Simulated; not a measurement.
Results at the PBE0-D4/def2-TZVP geometry: HOMO energy (B3LYP/def2-TZVPP) -7.14 eV; HOMO energy (PBE/def2-TZVPP) -6.28 eV; HOMO–LUMO gap (PBE0/def2-TZVPP) 5.42 eV.

Q: Which molecule gave them?
A. `O[SiH2][GeH2][F]`
B. `C#CB(C)CCl`
C. `[SiH3]N[CH2][GeH3]`
D. `ClC1[SiH2]B[SiH2]1`

A: D. The others give `C#CB(C)CCl`: -7.64, -6.61, 6.13; `[SiH3]N[CH2][GeH3]`: -6.53, -5.46, 6.98; `O[SiH2][GeH2][F]`: -8.07, -7.03, 7.08.

B3LYP here is the variant with VWN-RPA as its local correlation; programs differ in this.

Wall-clock time of a run on species here: PBE0-D4/def2-TZVP vibrational analysis, 2.3 min. It ran on 4 threads (processor not recorded). Development build of the program.
